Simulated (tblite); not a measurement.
Species: C3H7ClO3Si.
Structure used (GFN2-xTB), in Å, numbered top down from 1:
```xyz
15
C3H7ClO3Si angstrom
Cl     3.3466   -0.0901    0.9850
Si     1.7264   -0.0920   -0.1473
O      0.8448   -1.3322    0.4159
C     -0.5077   -1.5725    0.1548
C     -1.3442   -0.2973    0.2733
O     -0.9887    0.6381   -0.7328
C     -0.2239    1.7130   -0.3060
O      1.0368    1.3564    0.1494
H      2.0185   -0.2538   -1.5640
H     -0.6154   -1.9746   -0.8579
H     -0.8537   -2.3126    0.8811
H     -2.4012   -0.5423    0.1298
H     -1.2016    0.1398    1.2668
H     -0.7182    2.2631    0.5117
H     -0.1229    2.3650   -1.1818
```

Computed values, GFN2-xTB/tblite, gas phase, harmonic and unscaled. Errors from tens to a few hundred cm⁻¹ against measured bands are possible. Modes of hydrogen on silicon can be 10 to 20 % off. One conformer, not necessarily the lowest.

Harmonic wavenumbers (cm⁻¹): 80.7, 119.4, 137.1, 174.4, 226.1, 269.2, 321.2, 395.5, 523.3, 554.1, 603.5, 712.4, 715.9, 734.2, 800.9, 876.1, 915.8, 1011.0, 1047.9, 1071.2, 1116.2, 1119.9, 1152.5, 1206.2, 1236.8, 1261.9, 1313.1, 1329.1, 1339.5, 1438.8, 1456.8, 1464.9, 2319.3, 2853.7, 2930.4, 2934.2, 2945.9, 2947.7, 2961.3.

A = 2816, B = 1106, C = 860.3 MHz; mass 153.985 u (most abundant isotopes); point group C1, symmetry number 1.

Zero-point energy?

½Σν̃ = 23309 cm⁻¹ = 66.64 kcal/mol.

Give the ideal-gas entropy at 273.15 K and 1 bar in the rigid-rotor, harmonic-oscillator model (classical rotation).

Translation 40.60, rotation 28.91, vibration 19.49: S = 89.0 cal/(mol K).

And Cp and H(273.15 K) − H(0)?

Cp = 30.52 cal/(mol K), of which vibrations give 22.57 (their classical limit is 39 R = 77.5); H(273.15 K) − H(0) = 5.18 kcal/mol without the zero-point energy, 3.01 from vibrations.

Blend soft modes into free rotors: weight 1/[1 + (100 cm⁻¹/ν̃)⁴] for the oscillator and the rest for a rotor with moment μB/(μ + B), μ = h/(8π²ν), B = 10⁻⁴⁴ kg m². What vibrational entropy results?

18.84 cal/(mol K) in place of 19.49, which changes −T·S at 273.15 K by +0.18 kcal/mol.

Which modes carry the vibrational entropy at 273.15 K?

80.7 cm⁻¹: 3.70; 119.4 cm⁻¹: 2.94; 137.1 cm⁻¹: 2.68; 174.4 cm⁻¹: 2.22; 226.1 cm⁻¹: 1.75; 269.2 cm⁻¹: 1.45 cal/(mol K); the other 33 give 4.74 together.

How do the functions run with temperature in this model?

```
T (K)  S (cal/(mol K))  Cp (cal/(mol K))  H − H(0) (kcal/mol)  G − H(0) (kcal/mol)  ln q(vib)
  100             66.7              16.3                 1.14                -5.53       0.88
  200             80.5              24.4                 3.17               -12.93       2.79
  300             92.0              32.8                 6.03               -21.56       4.81
  500            112.4              47.8                14.17               -42.05       8.92
  800            138.2              61.5                30.76               -79.78      14.90
 1000            152.5              67.1                43.65              -108.88      18.62
```

q(vib) and H(0) count from the zero-point level.

What must be added to the electronic energy to get the Gibbs energy at 273.15 K and 1 bar?

ZPE + [H(273.15 K) − H(0)] − T·S = 66.64 + 5.18 − 24.31 = 47.51 kcal/mol.

Hindered rotation and anharmonicity are outside this model. Other conformers, if any are populated, would add a mixing term that is left out. The structure is chiral; the term R ln 2 for an equal mix with its mirror image is left out.

The run took 0.98 s of wall time on one thread of an Arm Neoverse N1, shared host with 64 logical CPUs at a one-minute load of 60. The figure is for the frequency step alone.
